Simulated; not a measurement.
Neutral tennessine inside a hard spherical wall (all orbitals vanish at R), configuration held at [Rn] 5f14 6d10 7s2 7p5 and not refilled when levels cross. All-electron calculation, scalar-relativistic Kohn-Sham, PBEsol, spin-polarised, spherical densities, finite nucleus; open shells are filled with parallel spins first (spin-orbit coupling, left out, can overturn this in heavy ions); Fermi nuclear charge, rms radius 6.13 fm (estimated from 0.836 A^(1/3) + 0.57 fm). Program: a radial shooting solver on a logarithmic mesh with Libxc functionals. Eigenvalues in eV for spin up, with the zero of energy where the potential of the charges vanishes at infinity; a dash marks a level that is unbound or too diffuse for the functional's potential to be trusted. A positive occupied level is held by the wall or, in an anion where self-interaction has pushed it up, behind a barrier. The pressure on the wall is -dE/dV.

| R (bohr) | E (hartree) | kinetic (hartree) | e(6p) | e(6d) | e(7s) | e(7p) | e(7d, empty) | e(6f, empty) | pressure (GPa) |
|---|---|---|---|---|---|---|---|---|---|
| free | -52876.9722 | 73064.690 | -103.13 | -31.237 | -24.781 | -6.441 | - | - | 0 |
| 12 | -52876.9722 | 73064.691 | -103.13 | -31.235 | -24.779 | -6.440 | 1.255 | 3.415 | 0.000363 |
| 8 | -52876.9687 | 73064.723 | -102.96 | -31.064 | -24.620 | -6.299 | 2.657 | 6.315 | 0.169 |
| 7 | -52876.9591 | 73064.797 | -102.64 | -30.753 | -24.336 | -6.037 | 3.704 | 7.665 | 0.825 |
| 6 | -52876.9229 | 73065.032 | -101.81 | -29.958 | -23.625 | -5.328 | 5.746 | 9.692 | 4.24 |
| 5 | -52876.7832 | 73065.808 | -99.813 | -28.050 | -21.955 | -3.402 | 10.217 | 13.220 | 24.1 |
| 2.5 | -52866.3320 | 73112.145 | -63.935 | 5.878 | 16.768 | 56.794 | 106.76 | 64.342 | 8280 |
| 1.5 | -52752.8148 | 73516.703 | 70.823 | 172.87 | 293.76 | 429.10 | 554.98 | 291.10 | 382000 |

Time and hardware: 8 timed runs behind this took 0.35 to 0.4 s of wall time each (median 0.38 s), on one thread (processor not recorded).
